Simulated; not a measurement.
## Cost against result

Saddle point of C3H10Cl3FOSiTi, singlet (TiHCl₃O ([OH][Ti]([Cl])([Cl])[Cl]) + C₃H₉FSi (C[Si](C)(C)F) → TiCl₃F ([F][Ti]([Cl])([Cl])[Cl]) + C₃H₁₀OSi (C[Si](C)(C)O) (still joined by a long Ti–O bond); bonds formed: Si1–O7; dative contacts that become bonds: F2–Ti6; bonds broken: Si1–F2; bonds weakened to dative contacts: Ti6–O7), PBE0-D4/def2-TZVP structure:

```xyz
20
angstrom
Si -0.3778 -0.0272 -0.4037
F 0.6088 -1.3133 0.4990
C -0.1134 1.4654 -1.5276
C -1.8451 0.1768 0.7222
C -0.7149 -1.3646 -1.6824
Ti 1.9012 -0.5055 1.8146
O 0.9632 0.8203 0.8025
Cl 3.5537 -1.6422 0.9616
Cl 0.9342 -1.5127 3.4875
Cl 2.9929 1.1080 2.8518
H -0.1561 2.4251 -1.0059
H 0.8522 1.4023 -2.0378
H -0.8855 1.4695 -2.3018
H -2.7640 0.1711 0.1286
H -1.8110 1.1113 1.2854
H -1.9063 -0.6492 1.4352
H 0.1825 -1.5845 -2.2680
H -1.4832 -1.0193 -2.3801
H -1.0478 -2.2984 -1.2264
H 1.1163 1.7672 0.8453
```

Barriers are electronic and count from the start structure reached by relaxing down the imaginary mode.

Program: an electronic-structure code. Basis: as named in each row. Cores are frozen in the correlated methods. B3LYP uses VWN-RPA correlation. Extrapolation: Hartree–Fock as exp(−7.88 √X), correlation as X^−2.97.

Times are rough, for one single point on 11 threads of a shared host (AMD EPYC 7R13), with one NVIDIA H100 (or a share of it) where marked.

The estimate by CCSD(T) at an estimated basis limit (MP2 extrapolated from triple and quadruple zeta, plus CCSD(T) − MP2 in triple zeta) is 67.5 kJ/mol.

| method | basis | time (s) | barrier (kJ/mol) | method less estimate |
| --- | --- | --- | --- | --- |
| HF | STO-3G | under 1 | -11.7 | -79.2 |
| PBE-D4 | STO-3G | under 1 | -74.5 | -142.0 |
| SPW92 | def2-SVP | 1 | 28.6 | -38.9 |
| PBE-D4 | def2-SVP | 2 | 54.9 | -12.6 |
| B3LYP-D4 | 6-31G | 2 | 35.8 | -31.7 |
| PBE-D4 | def2-TZVPP | 2 (H100) | 66.7 | -0.8 |
| BHLYP-D4 | def2-TZVPP | 2 (H100) | 84.8 | 17.3 |
| r2SCAN-D4 | def2-TZVPP | 2 (H100) | 66.8 | -0.8 |
| PBE0-D4 | def2-TZVPP | 2 (H100) | 71.4 | 3.9 |
| B3LYP-D4 | def2-TZVPP | 2 (H100) | 81.1 | 13.6 |
| r2SCAN0-D4 | def2-TZVPP | 2 (H100) | 70.9 | 3.4 |
| SPW92 | def2-TZVPP | 3 (H100) | 41.1 | -26.4 |
| BLYP-D4 | def2-TZVPP | 3 (H100) | 78.5 | 11.0 |
| CAM-B3LYP-D4 | def2-TZVPP | 3 (H100) | 78.7 | 11.2 |
| B97M-V | def2-TZVPP | 3 (H100) | 71.0 | 3.5 |
| PBE0-D4 | def2-SVP | 3 | 60.2 | -7.3 |
| wB97X-V | def2-TZVPP | 3 (H100) | 74.8 | 7.2 |
| CCSD(T) | def2-SVP | 3 (H100) | 62.6 | -5.0 |
| wB97M-V | def2-TZVPP | 3 (H100) | 69.4 | 1.9 |
| B2PLYP | def2-TZVPP | 4 (H100) | 78.1 | 10.6 |
| PBE-QIDH | def2-TZVPP | 4 (H100) | 70.2 | 2.7 |
| RPA on PBE | def2-TZVPP | 4 (H100) | 69.4 | 1.9 |
| MP2 | def2-QZVPP | 6 (H100) | 70.5 | 3.0 |
| wB97M-V | def2-SVP | 9 | 58.1 | -9.4 |
| CCSD(T) | def2-TZVPP | 51 (H100) | 69.0 | 1.5 |

All methods are single points on the PBE0-D4 structures; a negative value means that the method puts the saddle structure below the start.

T1 diagnostic: at most 0.021.

Ligand swaps between two centres remove the fluorinated layer in thermal atomic layer etching, and scramble precursors in the gas phase.

Labels in which every atom is bracketed show which atoms are joined, not bond orders.
